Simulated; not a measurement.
Fr84+, configuration [He] 2s1. All-electron calculation, Dirac Kohn-Sham, PBE, spin-unpolarised, spherical densities, finite nucleus; Fermi nuclear charge, rms radius 5.6951 fm. Program: a radial shooting solver on a logarithmic mesh with Libxc functionals.

Radial electron density D(r) = 4 pi r^2 rho(r):

| r (bohr) | D(r) (e/bohr) |
|---|---|
| 0.0007654 | 10.42 |
| 0.00092 | 13.52 |
| 0.001106 | 17.42 |
| 0.00134 | 22.54 |
| 0.001611 | 28.59 |
| 0.001936 | 35.92 |
| 0.002346 | 45.00 |
| 0.00282 | 55.04 |
| 0.003389 | 66.18 |
| 0.004074 | 77.96 |
| 0.004936 | 90.07 |
| 0.005934 | 100.3 |
| 0.007132 | 107.8 |
| 0.008573 | 110.8 |
| 0.01039 | 107.9 |
| 0.01249 | 98.59 |
| 0.01501 | 83.64 |
| 0.01804 | 65.28 |
| 0.02186 | 46.21 |
| 0.02628 | 31.72 |
| 0.03158 | 23.08 |
| 0.03827 | 19.83 |
| 0.046 | 19.34 |
| 0.05529 | 18.09 |
| 0.06646 | 14.45 |
| 0.08053 | 9.027 |
| 0.0968 | 4.372 |
| 0.1164 | 1.544 |
| 0.1399 | 0.3758 |
| 0.1695 | 0.05363 |
| 0.2037 | 0.004838 |

D(r) has 1 maximum, at r = 0.00864 bohr.

The calculation behind this took 0.02 s (wall time) on one thread (processor not recorded).
